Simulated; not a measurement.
Consider the ligand exchange at the Al–C bond: `BO[CH2][AlH2]` + `N[SiH2][GeH3]` → `[AlH2][NH][SiH2][GeH3]` + `BOC`.

Computed with an electronic-structure code on PBE0-D4/def2-TZVP structures; ΔE is electronic, products minus reactants. CBS: MP2 limit from def2 TZ/QZ plus the TZ coupled-cluster correction, frozen cores. Functionals use def2-TZVPP. For Ge outer-core shells are correlated without core-valence functions, which leaves a few kJ/mol of doubt a bond. Scalar relativity is left out up to krypton. Each species was taken in one conformer, which may not be the lowest.

`BO[CH2][AlH2]`:

Cartesian coordinates in Å:
```
B -1.264 0.228 1.499
O -1.038 0.301 0.184
C 0.246 0.603 -0.366
Al 1.031 -0.919 -1.357
H -0.369 0.434 2.279
H -2.376 -0.049 1.846
H 0.927 0.941 0.429
H 0.124 1.462 -1.036
H 0.383 -2.361 -1.259
H 2.335 -0.642 -2.220
```

`N[SiH2][GeH3]`:

Cartesian coordinates in Å:
```
N -0.618 1.319 1.061
Si -0.378 -0.356 0.740
Ge 0.643 -0.572 -1.397
H 0.149 1.964 0.959
H -1.222 1.601 1.818
H -1.715 -1.008 0.752
H 0.468 -1.092 1.732
H 1.924 0.282 -1.468
H -0.294 -0.105 -2.524
H 1.043 -2.033 -1.673
```

`[AlH2][NH][SiH2][GeH3]`:

Z-matrix (Å, degrees):
```
Si
N 1 1.730
Ge 1 2.384 2 112.0
H 1 1.487 2 107.2 3 -120.0
H 1 1.492 2 112.0 3 121.4
Al 2 1.784 1 129.1 3 118.4
H 2 1.012 1 114.5 3 -60.1
H 3 1.542 1 110.5 2 56.8
H 3 1.540 1 112.0 2 176.8
H 3 1.540 1 111.0 2 -62.2
H 6 1.583 2 117.4 1 -178.9
H 6 1.580 2 117.9 1 1.1
```

`BOC`:

Cartesian coordinates in Å:
```
B 0.684 1.096 -0.390
O 0.304 -0.162 -0.647
C -0.515 -0.899 0.238
H 0.330 1.640 0.624
H 1.379 1.629 -1.205
H -0.778 -0.309 1.120
H -1.425 -1.195 -0.288
H 0.020 -1.799 0.547
```

Problem. Is it downhill or uphill in electronic energy at CCSD(T)/CBS, and by how much? (Estimate.)

Solution. The program gave: Downhill: ΔE = -32.2 kcal/mol.

Problem. What do these levels give: r2SCANh-D4, r2SCAN0-D4, r2SCAN0, HF/def2-SVP, MP2/def2-TZVPP, MP2/def2-QZVPP? (Best estimate.)

Solution. Computed: r2SCANh-D4 -32.1, r2SCAN0-D4 -32.2, r2SCAN0 -32.1, HF/def2-SVP -34.2, MP2/def2-TZVPP -33.4, MP2/def2-QZVPP -33.2 kcal/mol.

Largest T1 diagnostic among the species: 0.014.

At CCSD(T), def2-SVP lies −1.9 kcal/mol from the extrapolated value and def2-TZVPP −0.5 kcal/mol. Leaving LDA and LC-ωPBE aside and taking each functional with its dispersion term where it has one, the values, not all of them listed here, spread over 3.1 kcal/mol, from BHLYP-D4 to revPBE-D4.

Wall times of runs on species here (8 to 12 atoms): revPBE-D4/def2-TZVPP single point (4 runs), 0.75 to 2.8 s each; LC-wPBE/def2-TZVPP single point (4 runs), 0.95 to 4.8 s each; BHLYP-D4/def2-TZVPP single point (4 runs), 0.95 to 7 s each; r2SCANh-D4/def2-TZVPP single point (4 runs), 1.8 to 10 s each; PBE0-D4/def2-TZVP relaxation (4 runs), 6 to 45 s each; PBE0-D4/def2-TZVP vibrational analysis (4 runs), 28 s to 3.2 min each. They ran on 2 to 4 threads of various Arm Neoverse and Intel Xeon processors (where recorded). Some hosts were shared, and the program was a development build.
